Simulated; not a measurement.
`[AlH2][NH]C#C[SiH3]` + `C[SiH2]BN` → `C[SiH2]B[NH][AlH2]` + `NC#C[SiH3]`  (ligand exchange at the Al–N bond)

Calculated with an electronic-structure code (gas phase, PBE0-D4/def2-TZVP geometries, no zero-point term in ΔE). CCSD(T)/CBS is the MP2 limit (def2-TZVPP, def2-QZVPP) plus CCSD(T) − MP2 in def2-TZVPP, frozen cores. DFT in def2-TZVPP. One conformer a species, not always the lowest.

```csv
level,ΔE (kJ/mol),difference from CCSD(T)/CBS
PBE-D4,39.5,0.9
ωB97X-V,37.2,-1.4
ωB97M-V,37.3,-1.3
PBE,42.1,3.5
PBE0,40.4,1.8
CCSD/def2-TZVPP,39.2,0.6
CCSD(T)/def2-TZVPP,39.2,0.6
MP2/def2-QZVPP,40.3,1.7
SCS-MP2/def2-QZVPP,40.3,1.7
CCSD/CBS(def2),38.5,-0.1
CCSD(T)/CBS,38.6,0
```

Largest T1 diagnostic among the species: 0.014.

The D4 term adds −4.0 kJ/mol with B3LYP and −2.3 kJ/mol with PBE0; it sums over pairs of atoms, weighted by their polarisabilities, and B3LYP, whose exchange is more repulsive, gets the larger term.

B3LYP here is the variant with VWN-RPA as its local correlation; programs differ in this.

CCSD(T)/CBS has its own doubt, a few kJ/mol and more with outer-core shells, so smaller differences from it don't rank the levels.

Wall-clock times of runs on species here (9 to 14 atoms): PBE-D4/def2-TZVPP single point (4 runs), 2.5 to 3.8 s each; CCSD(T)/def2-TZVPP single point (4 runs), 71 s to 13 min each. They ran on 2 to 4 threads of Arm Neoverse V1 or Arm Neoverse V2. The hosts were shared, so the times are rough. The program was a development build.
